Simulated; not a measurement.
# Two structures, one formula

Two relaxed structures of CH3BOS, singlet (PBE0-D4/def2-TZVP; forces vanish, vibrations not checked).

A:

O1  (-0.242, -1.114, -0.034)
B2  (-0.276, 0.215, -0.179)
C3  (0.909, -0.357, 0.555)
S4  (-1.285, 1.489, -0.878)
H5  (-2.236, 0.660, -1.347)
H6  (0.941, -0.420, 1.639)
H7  (1.850, -0.569, 0.057)
(Å)

B:

```csv
atom,x (Å),y (Å),z (Å)
O1,-1.0399,1.2294,-0.7129
B2,-0.3753,0.1715,-0.2317
C3,0.8680,-0.2749,0.5245
S4,-0.3619,-1.5832,-0.0588
H5,-1.8586,1.0005,-1.1619
H6,0.9325,-0.1977,1.6060
H7,1.8350,-0.3457,0.0348
```

Computed with an electronic-structure code (basis: def2-TZVPP); correlated methods freeze the cores. B3LYP uses VWN-RPA correlation.

Q: Which structure is lower at CCSD(T), and by how much? (To be estimated.)

A: By the calculation: B, by 19.43 kcal/mol (electronic energy, against the other). By their contacts, A is CH₃BOS ([SH][B]1[CH2][O]1) and B is CH₃BOS ([OH][B]1[CH2][S]1).

All methods give the same order:

```json
{"method": "PBE-D4", "E(B) − E(A) (kcal/mol)": "-19.17"}
{"method": "r2SCAN-D4", "E(B) − E(A) (kcal/mol)": "-19.88"}
{"method": "PBE0-D4", "E(B) − E(A) (kcal/mol)": "-20.33"}
{"method": "B3LYP-D4", "E(B) − E(A) (kcal/mol)": "-19.07"}
{"method": "wB97M-V", "E(B) − E(A) (kcal/mol)": "-19.29"}
{"method": "HF", "E(B) − E(A) (kcal/mol)": "-19.57"}
{"method": "MP2", "E(B) − E(A) (kcal/mol)": "-21.10"}
{"method": "CCSD", "E(B) − E(A) (kcal/mol)": "-19.27"}
{"method": "CCSD(T)", "E(B) − E(A) (kcal/mol)": "-19.43"}
```

No T1 diagnostic of these runs exceeds 0.015.

Labels in which every atom is bracketed show which atoms are joined, not bond orders.

For scale, one of the runs: CCSD(T)/def2-TZVPP, 177 basis functions, launched by `dft run in.yaml --threads 2 --pin off --events-out ev --progress --plain --max-ram 4352MiB`. Time: 37 s of wall clock on 2 CPU threads of an Arm Neoverse V2; the host was shared. Peak host memory: 1.6 GiB.
